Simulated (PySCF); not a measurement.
PySCF input for Al2(mu-Cl)2(Cl)4 (Al2Cl6), SMILES [Cl][Al]([Cl])[Cl].[Cl][Al]([Cl])[Cl] (of the two monomers; the molecule is their bridged dimer), neutral, multiplicity 1, C-PCM-B3LYP/def2-SVP. Geometry: B3LYP-D3(BJ)/def2-SVP. The isomer is the one that the SMILES or the coordinates give; other isomers of the formula were not compared.

```python
import numpy as np
from pyscf import gto, scf, dft
from pyscf.solvent import pcm

mol = gto.M(
    atom='''
    Al    0.00000000    0.00000000    1.61041519
    Al    0.00000000   -0.00000000   -1.61041519
    Cl   -1.63124551    0.00000000    0.00000000
    Cl    0.00000000    1.83350565    2.61034323
    Cl    0.00000000   -1.83350564    2.61034325
    Cl    1.63124551    0.00000000    0.00000000
    Cl    0.00000000    1.83350564   -2.61034325
    Cl    0.00000000   -1.83350565   -2.61034323
    ''',
    basis='def2-SVP',
    charge=0,
    spin=0,
    max_memory=1600,
    verbose=3,
)
mf = dft.RKS(mol, xc='b3lyp').density_fit(auxbasis='def2-universal-jkfit')
mf.grids.level = 3
mf.conv_tol = 1e-9
mf.max_cycle = 100
mf.kernel()
res = {}
for name, eps in {'water': 78.355, 'N,N-dimethylformamide': 37.219, 'methanol': 32.613}.items():
    s = mf.PCM()
    s.with_solvent.method, s.with_solvent.eps, s.with_solvent.lebedev_order = 'C-PCM', eps, 17
    s.kernel(mf.make_rdm1())
    res[name] = (s.e_tot, eps, s.dip_moment(), s.mo_energy, s.converged)
    print(f'{name}: electrostatic solvation free energy {(s.e_tot - mf.e_tot) * 627.509474:.3f} kcal/mol')
```

It prints:

```
converged SCF energy = -3245.62392968912

WARN: PCM is an experimental feature. It is still in testing.
Features and APIs may be changed in the future.

converged SCF energy = -3245.63339112926
Dipole moment(X, Y, Z, Debye):  0.00000, -0.00000,  0.00000
water: electrostatic solvation free energy -5.937 kcal/mol

WARN: PCM is an experimental feature. It is still in testing.
Features and APIs may be changed in the future.

converged SCF energy = -3245.63323988785
Dipole moment(X, Y, Z, Debye):  0.00000,  0.00000,  0.00000
N,N-dimethylformamide: electrostatic solvation free energy -5.842 kcal/mol

WARN: PCM is an experimental feature. It is still in testing.
Features and APIs may be changed in the future.

converged SCF energy = -3245.63319929404
Dipole moment(X, Y, Z, Debye): -0.00000,  0.00000,  0.00000
methanol: electrostatic solvation free energy -5.817 kcal/mol
```

The run converged.
